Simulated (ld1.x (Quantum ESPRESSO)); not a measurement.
**hafnium: PAW pseudisation with PBEsol, scalar-relativistic reference atom.**

| Property | Result |
| --- | --- |
| Element | hafnium (Hf) |
| Generator | ld1.x (Quantum ESPRESSO) 7.5 |
| Type | PAW |
| Functional | PBEsol |
| Relativity | scalar-relativistic |
| Frozen core | [Kr] 4d10 4f14 |
| Valence charge | 12 |
| Reference configuration | 5s2 5p6 5d2 6s1.5 6p0.5 |
| Partial waves | 5s (bound): rcut 1.45, rcutus 1.60 bohr; 6s (bound): rcut 1.45, rcutus 1.60 bohr; 5p (bound): rcut 2.10, rcutus 2.30 bohr; 6p (bound): rcut 2.10, rcutus 2.30 bohr; 5d (bound): rcut 2.40, rcutus 3.20 bohr; 5d channel at 0.2 Ry: rcut 2.40, rcutus 3.20 bohr |
| Local potential | all-electron potential smoothed inside 2.80 bohr (lloc = -1) |
| Core correction | Bessel-smoothed model core inside 1.50 bohr |
| Augmentation charge | PSQ, radius 1.45 bohr |

All-electron outer shells of the reference configuration (PBEsol, scalar-relativistic, ld1.x):

```csv
shell,level (eV),outermost node (bohr),outermost maximum (bohr)
4d,-207.27,0.23,0.47
5s,-67.80,0.55,1.01
5p,-36.34,0.60,1.16
4f,-17.61,–,0.45
6s,-5.60,1.37,2.89
5d,-3.33,0.67,1.69
6p,-1.73,1.66,4.00
```

Does this generation succeed?

No. ld1.x (Quantum ESPRESSO) 7.5 stopped with "new_paw_hamiltonian: negative rho": the spherical valence density built from the smooth waves and the augmentation charge turned negative at some radius.

The run behind this lasted 0.15 s of wall time on one thread (processor not recorded).
